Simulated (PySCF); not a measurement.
C₂H₈BFO, neutral, multiplicity 1. Atoms are numbered in the order given.

```xyz
13

B      0.1295     0.2504     0.0000
F      1.4480    -0.1702     0.0000
C     -0.3994     0.8240     1.3843
H     -0.0664     0.2315     2.2552
H      0.0106     1.8400     1.5249
H     -1.4970     0.9116     1.4216
C     -0.3994     0.8240    -1.3843
H     -0.0664     0.2315    -2.2552
H     -1.4970     0.9116    -1.4216
H      0.0106     1.8400    -1.5249
O     -0.6568    -1.4691     0.0000
H     -0.2635    -1.9106    -0.7696
H     -0.2635    -1.9106     0.7696
```

The structure is a stationary point at B3LYP-D3(BJ)/def2-SVP. The structure was generated by enumeration; whether it is a known compound was not checked.

These are PySCF with PBE0/pcSseg-1 values and carry that method's errors.

GIAO shieldings, no solvent; atoms alike by connectivity are averaged. δ = σ(ref) − σ: ¹¹B against BF3 (σ = 88.8 ppm); ¹⁹F against CFCl3 (σ = 167.2 ppm); ¹³C against TMS (σ = 186.3 ppm); ¹H against TMS (σ = 31.56 ppm); ¹⁷O against H2O (σ = 334.2 ppm), references at their B3LYP-D3(BJ)/def2-TZVP geometries, non-relativistic.

```
nucleus                    atoms  count  δ (ppm)
-------  -----------------------  -----  -------
¹¹B                           B1      1     17.3
¹⁹F                           F2      1   -125.5
¹³C                       C3, C7      2      7.4
¹H                      H12, H13      2     2.53
¹H       H4, H5, H6, H8, H9, H10      6     0.37
¹⁷O                          O11      1     82.1
```
